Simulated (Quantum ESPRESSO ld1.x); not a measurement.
Values are calculated unless marked as measured or tabulated.
Species: Cf I. Configuration: [Rn] 5f10 7s2. Code: ld1.x of Quantum ESPRESSO 7.5. Model: scalar-relativistic Kohn-Sham, LDA (Slater exchange, Perdew-Wang correlation), spin-polarised, spherical densities, point nucleus; open shells are filled with parallel spins first.

X-ray form factor f0, the Fourier transform of the density (f0(0) = 98):

| sin(theta)/lambda (1/angstrom) | f0 (electrons) |
|---|---|
| 0.05 | 96.449 |
| 0.1 | 92.721 |
| 0.15 | 88.165 |
| 0.2 | 83.376 |
| 0.25 | 78.592 |
| 0.3 | 73.990 |
| 0.4 | 65.790 |
| 0.5 | 59.047 |
| 0.6 | 53.486 |
| 0.8 | 44.786 |
| 1 | 38.268 |
| 1.25 | 32.019 |
| 1.5 | 26.992 |
| 2 | 19.538 |

Time and hardware: the run behind this needed 1.2 s of wall time on one thread (processor not recorded).
